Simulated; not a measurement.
S (SMILES [S]), triplet.

The input:
Input:
```yaml
crystal:
  periodic: [false, false, false]
  atoms:
    - {symbol: S, position_ang: [0.00000000, 0.00000000, 0.00000000]}
basis:
  gaussian:
    orbitals: cc-pVDZ
magnetization: {spin_polarized: true, initial_magnetization: 2}
correlation: {method: ccsd_t, electrons: outside_noble_gas}
accuracy: high
```

Give the coupled-cluster correlation energy (without the perturbative part) at the level CCSD(T)/cc-pVDZ.

-0.1026 Eh

Estimate the SCF-reference <S^2> that CCSD(T)/cc-pVDZ returns for this input.

2.007
